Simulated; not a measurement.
C2H8OSi2, SMILES `O/C([SiH3])=C/[SiH3]`. The species carries charge 0 and has multiplicity 1.

```xyz
13

O    -0.2347    1.8922    1.4058
C    -0.1125    0.7858    0.6268
Si   -0.6474   -0.7633    1.5566
C     0.3327    0.8131   -0.6367
Si    0.5392   -0.6301   -1.7876
H     0.0456    2.6693    0.9056
H    -0.4891   -1.9285    0.6523
H     0.2009   -0.9368    2.7622
H    -2.0670   -0.6297    1.9691
H     0.6078    1.7904   -1.0448
H     1.5084   -1.6357   -1.2746
H     1.0603   -0.0958   -3.0740
H    -0.7444   -1.3309   -2.0608
```

(1) List the harmonic frequencies (cm⁻¹, unscaled) at PBE0-D4/def2-TZVP. (Best estimate.)

(2) Is this a minimum?

(3) Give the ideal-gas thermochemistry at 298.15 K and 1 bar (rigid rotor, harmonic oscillator; point group Cs, symmetry number 1).

(4) Rotational constants (cm⁻¹)?

## Answers

(1) The calculation gave: 64, 141, 144, 168, 273, 339, 378, 494, 548, 654, 660, 682, 691, 830, 846, 905, 933, 941, 947, 948, 951, 1163, 1194, 1372, 1643, 2214, 2215, 2223, 2236, 2242, 2251, 3084, 3782.

(2) Yes, all 33 modes are real.

(3) Zero-point energy 228.2 kJ/mol; H(298) − E = 252.0 kJ/mol; entropy 366.4 J/(mol·K), of which translation 166.8, rotation 116.1, vibration 83.5; G(298) − E = 142.8 kJ/mol. Modes under 100 cm⁻¹ are hindered rotations or soft bends, so the harmonic entropy is rough.

(4) 0.1441, 0.06344, 0.04544.

Wall times of runs on this molecule (13 atoms): PBE0-D4/def2-TZVP relaxation, 76 s; PBE0-D4/def2-TZVP vibrational analysis, 2.1 min. They ran on 4 threads of Intel Xeon 6975P-C. The hosts were shared with other jobs. The program was a development build.
